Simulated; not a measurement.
Consider the redistribution: `CC(C)[NH][Zr]([F])([F])[NH]C(C)C` + `[F][GaH][F]` → `CC(C)[NH][Zr]([F])([F])[F]` + `CC(C)[NH][GaH][F]`.

Computed with an electronic-structure code on PBE0-D4/def2-TZVP structures; ΔE is electronic, products minus reactants. CCSD(T)/CBS adds triple-zeta CCSD(T) − MP2 to the extrapolated MP2 energy (def2 sets, frozen cores). Functionals use def2-TZVPP. Elements past krypton have def2 core potentials. For Ga, Zr outer-core shells are correlated without core-valence functions, which leaves a few kJ/mol of doubt a bond. Scalar relativity is left out up to krypton. One conformer a species, not always the lowest.

`CC(C)[NH][Zr]([F])([F])[NH]C(C)C`:

Cartesian coordinates in Å:
```
C 0.792 0.459 2.720
C 1.053 -1.026 2.541
C -0.085 -1.857 3.116
N 1.250 -1.320 1.130
Zr 1.309 -0.112 -0.492
F 2.102 -1.104 -1.936
F 2.243 1.546 -0.162
N -0.639 0.288 -0.913
C -1.148 1.091 -2.014
C -2.106 0.293 -2.885
C 0.018 1.623 -2.832
H -0.114 0.759 2.180
H 1.627 1.062 2.355
H 0.643 0.704 3.773
H 1.969 -1.275 3.097
H 0.104 -2.926 2.985
H -1.024 -1.615 2.612
H -0.207 -1.667 4.186
H 1.403 -2.314 0.985
H -1.393 -0.113 -0.369
H -1.694 1.958 -1.611
H -2.943 -0.091 -2.295
H -2.517 0.912 -3.687
H -1.589 -0.560 -3.333
H 0.588 0.798 -3.278
H 0.691 2.235 -2.222
H -0.333 2.251 -3.652
```

`[F][GaH][F]`:

Cartesian coordinates in Å:
```
F -0.761 -0.264 -1.480
Ga 0.088 -0.048 0.024
F -0.730 1.069 1.078
H 1.403 -0.758 0.378
```

`CC(C)[NH][Zr]([F])([F])[F]`:

Cartesian coordinates in Å:
```
C -1.450 -1.035 0.910
C -0.175 -0.886 0.095
C -0.470 -0.365 -1.302
N 0.769 0.011 0.751
Zr 1.578 1.711 0.040
F 2.569 1.338 -1.554
F 0.190 2.949 -0.414
F 2.694 2.380 1.430
H -1.954 -0.070 1.005
H -2.136 -1.740 0.434
H -1.232 -1.405 1.915
H 0.289 -1.877 -0.006
H 0.441 -0.294 -1.905
H -1.153 -1.033 -1.830
H -0.950 0.619 -1.258
H 0.988 -0.302 1.690
```

`CC(C)[NH][GaH][F]`:

Cartesian coordinates in Å:
```
C -1.226 0.365 -1.283
C -0.128 -0.419 -0.578
C 1.216 0.261 -0.741
N -0.441 -0.603 0.825
Ga 0.463 -0.135 2.314
F -0.476 -0.581 3.740
H -1.026 0.446 -2.354
H -1.300 1.373 -0.865
H -2.196 -0.123 -1.159
H -0.060 -1.406 -1.060
H 1.203 1.260 -0.292
H 2.016 -0.316 -0.270
H 1.464 0.374 -1.798
H -1.342 -1.030 0.979
H 1.833 0.534 2.541
```

```json
{"level": "r2SCAN-D4", "ΔE (kJ/mol)": "-73.7"}
{"level": "HF/def2-TZVPP", "ΔE (kJ/mol)": "-73.9"}
{"level": "MP2/def2-TZVPP", "ΔE (kJ/mol)": "-63.2"}
{"level": "SCS-MP2/def2-QZVPP", "ΔE (kJ/mol)": "-68.2"}
```

(1) What does CCSD(T)/CBS give? (Estimate.)

Largest T1 diagnostic among the species: 0.015.

## Answers

(1) The calculation gave: -72.3 kJ/mol. The listed levels differ from it by -1.4, -1.6, 9.1, 4.1 kJ/mol.

The D4 term adds +5.7 kJ/mol with B3LYP and +4.1 kJ/mol with PBE0; it sums over pairs of atoms, weighted by their polarisabilities, and B3LYP, whose exchange is more repulsive, gets the larger term. In def2-TZVPP, CCSD(T) changes the Hartree–Fock value by +9.6 kJ/mol (the triples alone add +2.4 kJ/mol) and MP2 changes it by +10.8 kJ/mol.

B3LYP here is the variant with VWN-RPA as its local correlation; programs differ in this.

CCSD(T)/CBS has its own doubt, a few kJ/mol and more with outer-core shells, so smaller differences from it don't rank the levels.

Wall times of runs on species here (4 to 27 atoms): PBE0-D4/def2-TZVPP single point (4 runs), 0.65 to 12 s each on 2 to 10 threads, plus one NVIDIA H100 GPU for 3 of the runs; r2SCAN-D4/def2-TZVPP single point (4 runs), 1.4 to 11 s each on 2 to 10 threads, plus one NVIDIA H100 GPU for 3 of the runs; PBE0-D4/def2-TZVP vibrational analysis, 9 s on 4 threads; CCSD(T)/def2-TZVPP single point (4 runs), 3.2 to 93 s each on 2 to 10 threads, plus one NVIDIA H100 GPU for 3 of the runs; CCSD(T)/def2-QZVPP single point, 33 s on 4 threads; PBE0-D4/def2-TZVP relaxation (4 runs), 4.8 to 54 s each on 2 to 10 threads, plus one NVIDIA H100 GPU for 3 of the runs. They ran on AMD EPYC 7R13 or Arm Neoverse V2 (where recorded). Some hosts and some GPUs were shared, so the times are rough. The program was a development build.
